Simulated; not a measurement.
```yaml
crystal:
  periodic: [false, false, false]
  atoms:
    - {symbol: In, position_ang: [-0.266985, -0.454064, -0.000219]}
    - {symbol: C, position_ang: [2.109351, -0.833718, -0.005306]}
    - {symbol: H, position_ang: [2.603639, -0.398742, 1.036098]}
    - {symbol: H, position_ang: [2.631980, -0.253058, -0.957688]}
    - {symbol: H, position_ang: [2.327261, -2.041120, -0.087938]}
    - {symbol: C, position_ang: [-1.754079, 1.437924, 0.006081]}
    - {symbol: H, position_ang: [-1.621491, 2.076054, -1.039532]}
    - {symbol: H, position_ang: [-1.494001, 2.181618, 0.952944]}
    - {symbol: H, position_ang: [-2.914603, 1.041951, 0.098454]}
    - {symbol: Cl, position_ang: [-1.621084, -2.756857, -0.002871]}
basis:
  gaussian: {orbitals: def2-mTZVP}
magnetization: {spin_polarized: true, initial_magnetization: 2}
hamiltonian: {xc: {name: wPBEh}}
scf: {omitted_lower_state_checks: [starts]}
```

```sh
$ dft run in.yaml --threads 2 --pin off --events-out ev --progress --plain --max-ram 4352MiB
```

It prints (some lines left out):

```
Functional definition: wPBEh
1188 factors; integrals over basis functions are off by at most 1.2e-3 eV
124 factors; integrals over basis functions are off by at most 3.7e-7 eV
mean field evaluation 1: about -19844.2806 eV, gradient 5.0e1 eV
mean field evaluation 2: about -19810.8657 eV, gradient 7.8e1 eV
mean field evaluation 4: about -19855.8137 eV, gradient 2.0e1 eV
mean field evaluation 8: about -19858.9236 eV, gradient 1.2e0 eV
mean field evaluation 16: about -19858.9696 eV, gradient 1.4e-3 eV
mean field -19858.96959707 eV, -729.8036717992 hartree, gradient 1.5e-5 eV, S^2 2.012237; 0 other end points of the search recorded, 0 dependent functions left out
reference -19858.96965761 eV, -729.8036740239 hartree; 29, 27 occupied and 85, 87 virtual orbitals, 1188 factors
Total energy: -19858.96965761 eV, -729.8036740239 hartree
Checks for a lower state left out: starts
```

It took 5.5 s on 2 threads of Arm Neoverse V1 on a shared host.

In the def2 sets In takes a core potential; there is no spin–orbit coupling.
